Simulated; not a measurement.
The gradient vanishes at this geometry of [BH4O3]+.

```xyz
8

O      1.0043    -0.9561    -0.3055
B      0.2147     0.0720    -0.0163
O      0.2491     1.3930     0.1156
O     -1.1674    -0.4187     0.2418
H      1.9363    -0.8045    -0.5119
H      1.0764     1.8705    -0.0323
H     -1.8669     0.1746     0.5695
H     -1.3704    -1.3699     0.2926
```
Charge +1, spin multiplicity 1.

Task: Is this stationary point a minimum or a saddle point for frozen-core MP2/def2-TZVP, restricted as run? Give the evidence from the Hessian.

Result: Minimum. Modes (cm⁻¹): 158, 349, 370, 443, 473, 520, 619, 773, 873, 908, 950, 1259, 1636, 1672, 3678, 3785, 3823, 3836.
